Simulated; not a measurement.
Values are calculated unless marked as measured or tabulated.
All-electron atom: the protactinium ion Pa4+ in [Hg] 5f1 6p5 6d1 (not the ground configuration).

Code: a radial shooting solver on a logarithmic mesh with Libxc functionals. Model: scalar-relativistic Kohn-Sham, PBE, spin-unpolarised, spherical densities, finite nucleus; Fermi nuclear charge, rms radius 5.6995 fm.

Energy parts (eV):
| part | energy |
|---|---|
| total | -739801.52 |
| kinetic | 865102.44 |
| electron-nucleus | -1864831.12 |
| Hartree | 272474.78 |
| exchange-correlation | -12547.62 |

Orbitals (lengths in bohr, moments of r in powers of bohr; r(90%) holds 90 % of the orbital's charge):
orbital  occ.  eigenvalue (eV)      <r>  r(90%)
1s          2        -112929.5  0.01388  0.0257
2s          2        -21062.70  0.05827  0.0910
2p          6        -17582.64  0.05412  0.0885
3s          2        -5328.607   0.1503   0.221
3p          6        -4359.158   0.1543   0.231
3d         10        -3500.795   0.1403   0.217
4s          2        -1378.175   0.3260   0.466
4p          6        -1061.128   0.3506   0.506
4d         10        -736.2021   0.3642   0.539
4f         14        -390.0607   0.3621   0.562
5s          2        -335.0270   0.6818   0.962
5p          6        -237.5852   0.7666    1.09
5d         10        -133.3676   0.9013    1.31
5f          1         -40.0992    1.364    2.13
6s          2         -83.2772    1.471    2.07
6p          5         -58.3291    1.753    2.49
6d          1         -33.3085    2.354    3.39

The highest occupied level is 6d at -33.308 eV. The density falls to 0.001 e/bohr^3 at r = 3.69 bohr.

Timing: the run behind this took 0.23 s of wall time on one thread of Arm Neoverse N1. The host was shared with other jobs, which can slow a run.
